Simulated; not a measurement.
C2H8N2Si2, SMILES C1[Si@H]([C@H]([SiH3])N=1)N.

Coordinates come from a PBE0-D3(BJ)/def2-SVP optimisation. The structure was generated by enumeration; whether it is a known compound was not checked. Other conformers were not sampled.

Two levels are set side by side: PBE/def2-SVPD and CAM-B3LYP/def2-SVPD. Energy differences of separate SCF runs at the same geometry; the states with an electron removed or added have multiplicity 2 and 2. Differences are taken from unrounded values.

| quantity | CAM-B3LYP |
|---|---|
| vertical ionisation energy (eV) | 8.94 |
| vertical singlet–triplet gap (eV) | 3.36 |

Task: What does PBE give, and how far is it from CAM-B3LYP? (Estimate from the structure and the level; the computed values follow.)

Result: 
| quantity | PBE | PBE minus CAM-B3LYP |
|---|---|---|
| vertical ionisation energy (eV) | 8.60 | -0.34 |
| vertical singlet–triplet gap (eV) | 3.19 | -0.17 |
